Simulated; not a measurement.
Reaction (ligand exchange at the Al–C bond): `[OH][Al]([OH])[CH]1B[SiH2]1` + H–F → `[OH][Al]([OH])[F]` + `B1C[SiH2]1`

Gas-phase electronic energies from the program, PBE0-D4/def2-TZVP geometries. CCSD(T)/CBS adds triple-zeta CCSD(T) − MP2 to the extrapolated MP2 energy (def2 sets, frozen cores). This one scheme is used for every species. Functionals use def2-TZVPP. Each species was taken in one conformer, which may not be the lowest.

| level | ΔE (kcal/mol) | difference from CCSD(T)/CBS |
| --- | --- | --- |
| BLYP-D4 | -29.3 | -3.7 |
| CAM-B3LYP-D4 | -29.3 | -3.7 |
| ωB97X-V | -26.5 | -0.9 |
| ωB97M-V | -26.0 | -0.4 |
| r2SCANh | -25.9 | -0.3 |
| BHLYP | -31.7 | -6.1 |
| RPA@PBE/def2-TZVPP | -26.9 | -1.3 |
| MP2/def2-SVP | -27.5 | -1.9 |
| MP2/def2-TZVPP | -25.7 | -0.1 |
| CCSD/CBS(def2) | -27.0 | -1.4 |
| CCSD(T)/CBS | -25.6 | 0 |

Largest T1 diagnostic among the species: 0.014.

The D4 term adds +3.1 kcal/mol with B3LYP and +1.8 kcal/mol with PBE0; it sums over pairs of atoms, weighted by their polarisabilities, and B3LYP, whose exchange is more repulsive, gets the larger term. From BLYP to BHLYP (50 % exact exchange), in def2-TZVPP and without D4, ΔE moves by +1.3 kcal/mol. At CCSD(T), def2-SVP lies −2.3 kcal/mol from the extrapolated value and def2-TZVPP −0.6 kcal/mol.

B3LYP here is the variant with VWN-RPA as its local correlation; programs differ in this.

CCSD(T)/CBS has its own doubt, a few kJ/mol and more with outer-core shells, so smaller differences from it don't rank the levels.

Wall-clock times of runs on species here (2 to 12 atoms): BLYP-D4/def2-TZVPP single point (4 runs), 0.15 to 4.6 s each; PBE0-D4/def2-TZVPP single point (4 runs), 0.15 to 4.8 s each; wB97M-V/def2-TZVPP single point (4 runs), 0.55 to 19 s each; PBE0-D4/def2-TZVP vibrational analysis (4 runs), 1.2 s to 4.1 min each. They ran on 2 to 4 threads of Arm Neoverse V2 (where recorded). Some hosts were shared with other jobs. The program was a development build.
